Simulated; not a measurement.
Values are calculated unless marked as measured or tabulated.
Question: These are the eigenvalues of the occupied orbitals of an atom or ion with whole-number occupations (Ry). Code: a radial shooting solver on a logarithmic mesh with Libxc functionals. Model: scalar-relativistic Kohn-Sham, PBE, spin-unpolarised, spherical densities, finite nucleus; Fermi nuclear charge, rms radius of each element as measured or else 0.836 A^(1/3) + 0.57 fm.

orbital  eigenvalue
1s        -7969.101
2s        -1557.026
2p        -1325.155
3s        -465.9248
3p        -400.7945
3d        -341.6801
4s        -185.5565
4p        -163.0123
4d        -140.0114
4f        -116.8288
5f        -67.90233

Which element is it, and in what charge state? The configuration may be excited.

Answer: Z = 89, actinium, charge +37: Ac37+ in [Kr] 4d10 4f5 5f1. The list shows which subshells hold electrons but not how many an open one holds; the 1s level, -3984.6 hartree, gives Z - s = 89.3 by -(Z - s)^2/2, which with screening and relativity narrows Z to a few neighbours, and the depths of the outer levels then fix element, charge and occupations together.

Run time: the run behind this took 0.11 s on one thread (processor not recorded).
